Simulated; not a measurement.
Consider the formal exchange of groups at the Al–N bond: `C=[N][Al]([NH2])[OH]` + SiH₄ → `C=[N][Al]([OH])[SiH3]` + NH₃.

Computed with an electronic-structure code on PBE0-D4/def2-TZVP structures; ΔE is electronic, products minus reactants. CCSD(T)/CBS is the MP2 limit (def2-TZVPP, def2-QZVPP) plus CCSD(T) − MP2 in def2-TZVPP, frozen cores. This one scheme is used for every species. DFT in def2-TZVPP. Each species was taken in one conformer, which may not be the lowest.

CCSD(T)/CBS gives +16.5 kcal/mol.

Q: Another level gave +11.3 kcal/mol. Which?
A. MP2/def2-TZVPP
B. PBE/def2-TZVPP
C. r2SCAN-D4/def2-TZVPP
D. CCSD/def2-TZVPP

A: B. PBE 11.3, r2SCAN-D4 15.5, MP2/def2-TZVPP 18.4, CCSD/def2-TZVPP 17.1 kcal/mol.

Largest T1 diagnostic among the species: 0.014.

In def2-TZVPP, CCSD(T) changes the Hartree–Fock value by −4.1 kcal/mol (the triples alone add −0.7 kcal/mol) and MP2 changes it by −2.1 kcal/mol. From PBE to PBE0 (25 % exact exchange), in def2-TZVPP and without D4, ΔE moves by +1.7 kcal/mol.

CCSD(T)/CBS has its own doubt, a few kJ/mol and more with outer-core shells, so smaller differences from it don't rank the levels.

Wall times of runs on species here (4 to 11 atoms): PBE0-D4/def2-TZVPP single point (4 runs), 0.45 to 1.8 s each; CCSD(T)/def2-TZVPP single point (4 runs), 1 to 72 s each. They ran on 2 to 4 threads of various AMD EPYC, Arm Neoverse and Intel Xeon processors (where recorded). Some hosts were shared, and the program was a development build.
